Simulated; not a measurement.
PBE exchange is replaced step by step with exact exchange (0 % is PBE, 25 % PBE0; no dispersion term), basis def2-SVP. System: Ni diphenylporphyrin (C₃₂H₂₀N₄Ni). Charge 0, multiplicity 1. Geometry: r2SCAN-D4/def2-SVP, each spin state at its own.

Geometry of the singlet:

Cartesian coordinates in Å:
```
C 2.882 -0.722 7.156
C 3.705 -0.926 6.045
C 3.186 -0.797 4.753
C 1.836 -0.462 4.560
C 1.016 -0.259 5.681
C 1.537 -0.388 6.972
C 1.282 -0.323 3.182
C 1.327 0.917 2.554
C 1.890 2.086 3.180
C 1.762 3.103 2.282
C 1.124 2.545 1.122
N 0.856 1.202 1.286
C 0.832 3.293 -0.001
C 0.220 2.772 -1.124
C -0.077 3.566 -2.284
C -0.672 2.732 -3.182
C -0.730 1.435 -2.556
N -0.180 1.463 -1.289
C -1.280 0.322 -3.183
C -1.837 0.462 -4.560
C -3.187 0.795 -4.750
C -3.709 0.925 -6.041
C -2.888 0.724 -7.154
C -1.542 0.392 -6.972
C -1.019 0.261 -5.683
C -1.324 -0.918 -2.555
C -1.886 -2.087 -3.181
C -1.758 -3.103 -2.283
C -1.121 -2.545 -1.123
N -0.853 -1.202 -1.288
C -0.829 -3.293 0.000
C -0.218 -2.773 1.123
C 0.078 -3.566 2.284
C 0.672 -2.731 3.182
C 0.732 -1.435 2.555
N 0.183 -1.463 1.287
H 3.290 -0.823 8.167
H 4.759 -1.188 6.182
H 3.826 -0.956 3.880
H -0.036 0.003 5.532
H 0.888 -0.227 7.838
H 2.321 2.102 4.179
H 2.065 4.145 2.374
H 1.099 4.351 -0.001
H 0.150 4.627 -2.377
H -1.045 2.950 -4.180
H -3.827 0.951 -3.876
H -4.763 1.185 -6.176
H -3.297 0.825 -8.164
H -0.894 0.233 -7.840
H 0.034 0.001 -5.536
H -2.318 -2.103 -4.180
H -2.060 -4.146 -2.376
H -1.096 -4.352 0.000
H -0.150 -4.627 2.377
H 1.044 -2.950 4.181
Ni 0.001 0.000 -0.001
```

Single mean-field runs in def2-SVP are fitted with def2-universal-jkfit. A triplet lies near this restricted singlet, and broken spin symmetry wasn't tried.

| exact exchange (%) | HOMO (eV) | LUMO (eV) | gap (eV) | triplet − singlet (kJ/mol) |
| --- | --- | --- | --- | --- |
| 0 | -4.64 | -3.00 | 1.64 | 92.6 |
| 5 | -4.99 | -2.67 | 2.32 | 78.5 |
| 10 | -5.23 | -2.57 | 2.65 | 63.1 |
| 15 | -5.36 | -2.48 | 2.88 | 45.4 |
| 25 | -5.62 | -2.28 | 3.34 | 12.8 |
| 35 | -5.85 | -2.09 | 3.77 | -16.4 |
| 50 | -6.19 | -1.79 | 4.40 | -54.3 |

Time and hardware: 14 timed runs behind this (inputs of 57 atoms) took 12 to 73 s of wall time each (median 20 s), on one NVIDIA H100 GPU, with 2 threads of AMD EPYC 7R13. Launch command: `dft run in.yaml --threads 2 --pin off --events-out ev --progress --plain --max-ram 32768MiB --backend cuda --devices 0, --max-vram 18GiB`. The hosts and some GPUs were shared with other jobs. The program was a development build.
